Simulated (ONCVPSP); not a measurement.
Np (Z = 93): one change to an ONCV potential, before and after

* Element: neptunium
* Generator: ONCVPSP 4.0.1
* Type: optimised norm-conserving Vanderbilt (ONCV)
* Functional: PBEsol
* Relativity: fully relativistic
* Frozen core: [Xe] 4f14 5d10
* Valence charge: 15
* Reference configuration: 5f4 6s2 6p6 6d1 7s2
* Partial waves: 6s+7s: rc 2.10 bohr, ncon 4, nbas 8, qcut 6 1/bohr, 2 projectors; 6p: rc 2.45 bohr, ncon 3, nbas 6, qcut 6.7 1/bohr, 1 projector; 6d: rc 2.85 bohr, ncon 4, nbas 8, qcut 3.5 1/bohr, 2 projectors, debl 0.7 Ha; 5f: rc 1.80 bohr, ncon 4, nbas 9, qcut 8 1/bohr, 1 projector
* Local potential: polynomial inside 1.30 bohr (lpopt 5, dvloc0 3 Ha)
* Core correction: none

Open shells are filled in proportion to 2j + 1.

All-electron outer shells of the reference configuration (PBEsol, scalar-relativistic, ld1.x):

```csv
shell,level (eV),outermost node (bohr),outermost maximum (bohr)
5d,-104.61,0.42,0.78
6s,-50.01,0.76,1.32
6p,-24.01,0.87,1.58
7s,-4.34,1.71,3.42
5f,-4.29,0.43,1.02
6d,-2.29,1.05,2.35
```

Change: s: rc 2.82.

Cutoffs: the cutoffs (Ha) at which the residual kinetic energy of the hardest occupied pseudo-wave falls to 1 and 0.1 mHa per electron; they do not see the model core or the augmentation charge, which bear on the density cutoff. Errors are all-electron minus pseudo energies relative to the spin-unpolarised reference configuration.

Task: What does the change do?

Result: The potential gets neither clearly harder nor softer (30 Ha and 58 Ha → 30 Ha and 58 Ha); both files keep a bound ghost (p, s); of the 3 tests that both files solve, the error grows in 2 and shrinks in 0 by more than 15 % and 0.3 meV (median size 0.6 → 1.9 meV).

| quantity | base | changed |
| --- | --- | --- |
| cutoff, loose | 30 Ha | 30 Ha |
| cutoff, tight | 58 Ha | 58 Ha |
| loose cutoff by channel | s 13 Ha, p 12 Ha, d 5.0 Ha, f 30 Ha | s 9.0 Ha, p 12 Ha, d 5.0 Ha, f 30 Ha |
| bound ghosts | s, p3/2 | s, p3/2 |
| GHOST(+) flags under 300 eV | d5/2 at 94.6 eV | d5/2 at 94.6 eV |
| tests with a reliable result | 3 of 4 | 3 of 4 |
| error for 5f4 6s2 6p6 6d1 7s1, meV [ΔE 6.87 eV] | -0.1 | -0.4 |
| error for 5f4 6s2 6p6 6d1 7s0, meV [ΔE 19.11 eV] | -0.6 | -1.9 |
| error for 5f3 6s2 6p6 6d2 7s1, meV [ΔE 10.36 eV] | +186 | +173 |
| p3/2: phases at 2.49 bohr within 0.05 rad from the reference energy up to (Ha; the scan ends near 5) | -0.5 | -0.5 |
| p1/2: phases at 2.49 bohr within 0.05 rad from the reference energy up to (Ha; the scan ends near 5) | -0.3 | -0.3 |
| d5/2: phases at 2.89 bohr within 0.05 rad from the reference energy up to (Ha; the scan ends near 5) | 1.7 | 1.7 |
| d3/2: phases at 2.89 bohr within 0.05 rad from the reference energy up to (Ha; the scan ends near 5) | 3.5 | 3.5 |
| f7/2: phases at 1.83 bohr within 0.05 rad from the reference energy up to (Ha; the scan ends near 5) | 1.5 | 1.5 |
| f5/2: phases at 1.83 bohr within 0.05 rad from the reference energy up to (Ha; the scan ends near 5) | 1.4 | 1.4 |

 A true bound ghost makes a file unfit for plane-wave use even where its test errors are small: the radial tests pick states by their node count and pass the ghost by.

The phases are scanned on a grid, which can step over a narrow ghost, so a range of agreement may be shorter than given.

Of two timed runs behind this, the shorter took 8.5 s of wall time and the longer 8.9 s, on one thread (processor not recorded).
